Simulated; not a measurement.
All-electron atom: Rb in [Kr] 5p1 (not the ground configuration).

All-electron calculation, scalar-relativistic Kohn-Sham, BLYP, spin-polarised, spherical densities, finite nucleus; open shells are filled with parallel spins first (spin-orbit coupling, left out, can overturn this in heavy ions); Fermi nuclear charge, rms radius 4.2036 fm. Program: a radial shooting solver on a logarithmic mesh with Libxc functionals.

Energy parts (eV):
| part | energy |
|---|---|
| total | -81132.876 |
| kinetic | 83095.727 |
| electron-nucleus | -195466.454 |
| Hartree | 33988.780 |
| exchange-correlation | -2750.929 |

Orbitals (lengths in bohr, moments of r in powers of bohr; r(90%) holds 90 % of the orbital's charge):
orbital  occ.  eigenvalue (eV)      <r>       <r^4>  r(90%)
1s up       1        -15038.10  0.04029  0.00001234  0.0721
1s down     1        -15038.09  0.04029  0.00001234  0.0721
2s up       1        -2009.850   0.1779    0.002400   0.275
2s down     1        -2009.848   0.1779    0.002400   0.275
2p up       3        -1782.162   0.1551    0.001731   0.253
2p down     3        -1782.158   0.1551    0.001731   0.253
3s up       1        -298.9703   0.5108      0.1416   0.759
3s down     1        -298.9655   0.5108      0.1416   0.759
3p up       3        -225.9751   0.5189      0.1659   0.790
3p down     3        -225.9697   0.5189      0.1659   0.790
3d up       5        -105.1819   0.5255      0.2389   0.856
3d down     5        -105.1757   0.5255      0.2388   0.856
4s up       1         -33.0809    1.452       9.171    2.15
4s down     1         -33.0558    1.452       9.177    2.15
4p up       3         -17.0940    1.723       20.45    2.62
4p down     3         -17.0723    1.724       20.45    2.62
5p up       1          -1.3082    7.030        5201    10.5

The highest occupied level is 5p up at -1.308 eV. The electron density at the nucleus is 5.581e+04 e/bohr^3 (large components only). The spin density at the nucleus is 0.006690 e/bohr^3 (1s -0.007536, 2s 0.002105, 3s 0.002377, 4s 0.009744).

The run behind this took 0.17 s on one thread (processor not recorded).
